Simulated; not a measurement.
Cost and result up the ladder for diborane 1,2-di Me (C₂H₁₀B₂) (14 atoms). Total charge 0; singlet. Geometry: B3LYP-D4/def2-SVP.

| atom | x (Å) | y (Å) | z (Å) |
| --- | --- | --- | --- |
| B1 | 0.656 | 0.780 | -0.561 |
| C2 | -0.131 | 0.284 | -1.840 |
| H3 | 1.500 | 1.638 | -0.645 |
| H4 | 1.217 | -0.219 | 0.123 |
| B5 | 0.370 | 0.122 | 1.096 |
| C6 | -0.692 | -1.006 | 1.411 |
| H7 | 1.048 | 0.599 | 1.973 |
| H8 | -0.151 | 1.155 | 0.432 |
| H9 | -0.651 | 1.133 | -2.317 |
| H10 | -0.876 | -0.502 | -1.645 |
| H11 | 0.578 | -0.100 | -2.595 |
| H12 | -1.420 | -0.643 | 2.158 |
| H13 | -0.194 | -1.876 | 1.873 |
| H14 | -1.255 | -1.365 | 0.536 |

The program on 4 threads of Arm Neoverse V2 on a shared host. Times are rough, and most runs start from the orbitals of an earlier one. CAM-B3LYP-D4/def2-TZVP serves as the yardstick here, not as an exact answer. Differences are given only for rows in sets of like size (and for xTB, whose basis is part of the method), since another set adds its own error. Binding counts from free atoms at the same level (B doublet, C triplet, H doublet; other spins of the atoms weren't run), without zero-point energy or a counterpoise term.

LC-ωPBE has ω = 0.4 bohr⁻¹. Correlated methods freeze 4 core orbitals.

Correlated methods converge slowly with the basis.

```
                            level  functions  binding energy per atom (eV)  difference from CAM-B3LYP-D4/def2-TZVP (eV)
                BLYP-D4/def2-TZVP        184                          3.73                                        -0.05
                     HF/def2-TZVP        184                          2.93                                        -0.85
               CCSD(T)/def2-TZVPP        264                          3.68                                        -0.10
r2SCAN-D4/def2-TZVP (with forces)        184                          3.78                                         0.00
                LC-ωPBE/def2-TZVP        184                          3.75                                        -0.03
                 PBE0-D4/def2-SVP        106                          3.81                                            –
                    MP2/def2-TZVP        184                          3.64                                        -0.14
                 PBE-D4/def2-TZVP        184                          3.80                                         0.02
                  PBE-D4/def2-SVP        106                          3.82                                            –
               PBE0-D4/def2-TZVPD        238                          3.78                                         0.00
                PBE-D4/def2-TZVPD        238                          3.80                                         0.02
           CAM-B3LYP-D4/def2-TZVP        184                          3.78                                         0.00
                PBE0-D4/def2-TZVP        184                          3.78                                         0.00
             r2SCAN-D4/def2-TZVPD        238                          3.78                                         0.00
```

**Question.** Estimate how long each takes.

**Answer.** HF/def2-TZVP 0.6 s; PBE-D4/def2-SVP 0.75 s; PBE0-D4/def2-SVP 0.8 s; MP2/def2-TZVP 1.1 s; PBE-D4/def2-TZVP 1.2 s; BLYP-D4/def2-TZVP 1.2 s; PBE0-D4/def2-TZVP 1.4 s; LC-ωPBE/def2-TZVP 1.4 s; CAM-B3LYP-D4/def2-TZVP 1.5 s; PBE-D4/def2-TZVPD 1.9 s; PBE0-D4/def2-TZVPD 2.1 s; r2SCAN-D4/def2-TZVP (with forces) 2.7 s; r2SCAN-D4/def2-TZVPD 3.3 s; CCSD(T)/def2-TZVPP 6 min. On shared hardware such times vary by a factor of up to 3.
